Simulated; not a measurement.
All-electron atom: Np77+ in [Ne] 3s2 3p4.

All-electron calculation, Dirac Kohn-Sham, PBE, spin-unpolarised, spherical densities, finite nucleus; open shells fill j = l - 1/2 first; Fermi nuclear charge, rms radius 5.7436 fm. Program: a radial shooting solver on a logarithmic mesh with Libxc functionals.

Energy parts (eV):
total: -576653.82
kinetic: 748805.12
electron-nucleus: -1367297.79
Hartree: 48141.01
exchange-correlation: -6302.16

Orbitals (lengths in bohr, moments of r in powers of bohr):
| orbital | occ. | eigenvalue (eV) | <r^4> |
|---|---|---|---|
| 1s1/2 | 2 | -125832.6 | 1.850e-07 |
| 2s1/2 | 2 | -29113.59 | 0.00002387 |
| 2p1/2 | 2 | -28430.55 | 0.00001350 |
| 2p3/2 | 4 | -24314.13 | 0.00002547 |
| 3s1/2 | 2 | -11598.60 | 0.0006729 |
| 3p1/2 | 2 | -11342.75 | 0.0005482 |
| 3p3/2 | 2 | -10233.73 | 0.0008291 |
| 3d3/2 | 0 | -9911.733 | 0.0004719 |
| 3d5/2 | 0 | -9670.759 | 0.0005316 |
| 4s1/2 | 0 | -6124.932 | 0.007672 |

The highest occupied level is 3p3/2 at -10233.7 eV. The electron density at the nucleus is 6.725e+06 e/bohr^3.

Cost: the calculation behind this needed 0.06 s on one thread (processor not recorded).
